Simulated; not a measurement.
`[CH3][Ge]([OH])([OH])[OH]` and `[CH3][Ge]([OH])([OH])[SiH3]` differ in one atom or group.

PBE0-D4/def2-TZVP geometries, multiplicity 1. Each molecule was computed in one conformer, which needn't be the lowest.

Scalar relativity is left out up to krypton.

```
                                          property  `[CH3][Ge]([OH])([OH])[OH]`
             HOMO–LUMO gap (B3LYP/def2-TZVPP) / eV                         8.12
size of the dipole moment (ωB97M-V/def2-TZVPP) / D                         0.46
               HOMO energy (B3LYP/def2-TZVPP) / eV                        -8.26
    size of the dipole moment (PBE/def2-TZVPP) / D                         0.43
               HOMO–LUMO gap (PBE/def2-TZVPP) / eV                         6.23
               LUMO energy (B3LYP/def2-TZVPP) / eV                        -0.14
```

Give the same properties after the change, and the shifts. (Best estimate.)

Computed: 
```csv
property,`[CH3][Ge]([OH])([OH])[SiH3]`,shift
HOMO–LUMO gap (B3LYP/def2-TZVPP) / eV,7.46,-0.66
size of the dipole moment (ωB97M-V/def2-TZVPP) / D,0.56,0.10
HOMO energy (B3LYP/def2-TZVPP) / eV,-7.61,0.65
size of the dipole moment (PBE/def2-TZVPP) / D,0.57,0.14
HOMO–LUMO gap (PBE/def2-TZVPP) / eV,5.77,-0.46
LUMO energy (B3LYP/def2-TZVPP) / eV,-0.15,-0.01
```

With PBE0 the HOMO rises by 0.69 eV and the LUMO falls by 0.17 eV, so the gap narrows by about 0.86 eV. PBE moves the HOMO by 0.37 eV and ωB97M-V by 0.96 eV. Dipoles are sizes alone; their direction can turn.

B3LYP here is the variant with VWN-RPA as its local correlation; programs differ in this.

Positive LUMOs are unbound, so they and the gaps depend on the basis.

Wall times of runs on species here (11 to 13 atoms): PBE0-D4/def2-TZVPP single point (2 runs), 2.8 to 3.7 s each on 2 to 4 threads, plus one NVIDIA H100 GPU for one of the runs; PBE0-D4/def2-TZVP vibrational analysis, 3.3 min on 4 threads. They ran on AMD EPYC 7R13 or AMD EPYC 7R43. The hosts and some GPUs were shared, so the times are rough. The program was a development build.
